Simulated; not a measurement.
Reactions of `F[SiH](F)[SiH](Cl)Cl`.

Gas-phase electronic energies from the program, PBE0-D4/def2-TZVP geometries. CCSD(T)/CBS adds triple-zeta CCSD(T) − MP2 to the extrapolated MP2 energy (def2 sets, frozen cores). This one scheme is used for every species. Functionals use def2-TZVPP. def2 core potentials past Kr. For I outer-core shells are correlated without core-valence functions, which leaves a few kJ/mol of doubt a bond. Each species was taken in one conformer, which may not be the lowest.

```
                                                                                       reaction  PBE0-D4 (eV)  MP2/CBS(def2) (eV)  CCSD(T)/CBS(def2) (eV)
               `F[SiH](F)[SiH](Cl)Cl` + `FC(F)=C(F)Cl` → `F[Si](F)(Cl)[SiH](Cl)Cl` + `FC=C(F)F`         -1.87               -1.97                   -1.93
                       `F[SiH](F)[SiH](Cl)Cl` + `O[SiH2]F` → `F[SiH2]O[SiH](Cl)Cl` + `F[SiH2]F`         -1.30               -1.57                   -1.50
         `F[SiH](F)[SiH](Cl)Cl` + `F[CH2][AlH][I]` → `F[Si](F)(F)[SiH](Cl)Cl` + `[CH3][AlH][I]`         -2.83               -3.07                   -2.95
                  `F[SiH](F)[SiH](Cl)Cl` + `N[SiH](O)O` → `O[SiH](O)[SiH](F)F` + `N[SiH](Cl)Cl`          0.13                0.14                    0.14
                 `F[SiH](F)[SiH](Cl)Cl` + `CC(C)[SiH3]` → `F[SiH](F)[SiH2]Cl` + `CC(C)[SiH2]Cl`         -0.07               -0.08                   -0.08
                `F[SiH](F)[SiH](Cl)Cl` + `F[SiH](F)Cl` → `F[Si](F)(Cl)[SiH](Cl)Cl` + `F[SiH2]F`         -0.03               -0.04                   -0.03
  `F[SiH](F)[SiH](Cl)Cl` + `CN([SiH2]O)[SiH2]F` → `CN([SiH2]O)[SiH](F)F` + `F[SiH2][SiH](Cl)Cl`         -0.13               -0.13                   -0.14
                                                `F[SiH](F)[SiH](Cl)Cl` → `F[SiH2][Si](F)(Cl)Cl`          0.04                0.06                    0.06
                  `F[SiH](F)[SiH](Cl)Cl` + `CBS[SiH2]C` → `C[SiH2]S[SiH](Cl)Cl` + `CB[SiH](F)F`          0.34                0.26                    0.30
`F[SiH](F)[SiH](Cl)Cl` + `O[SiH2]S[SiH](Cl)Cl` → `Cl[SiH](Cl)[SiH](Cl)Cl` + `O[SiH2]S[SiH](F)F`         -0.10               -0.09                   -0.10
```

Largest T1 diagnostic: 0.013, for `FC=C(F)F`.

Wall times of runs on species here (5 to 14 atoms): PBE0-D4/def2-TZVPP single point (27 runs), 0.6 to 7 s each on 2 to 4 threads, plus one NVIDIA H100 GPU for 6 of the runs; PBE0-D4/def2-TZVP relaxation (27 runs), 2.6 s to 2.4 min each on 2 to 4 threads, plus one NVIDIA H100 GPU for 7 of the runs; CCSD(T)/def2-TZVPP single point (27 runs), 1.7 s to 12 min each on 2 to 4 threads, plus one NVIDIA H100 GPU for 9 of the runs; PBE0-D4/def2-TZVP vibrational analysis (17 runs), 4.1 s to 4.5 min each on 2 to 4 threads, plus one NVIDIA H100 GPU for 2 of the runs. They ran on various AMD EPYC, Arm Neoverse and Intel Xeon processors (where recorded). Some hosts and some GPUs were shared, and the program was a development build.
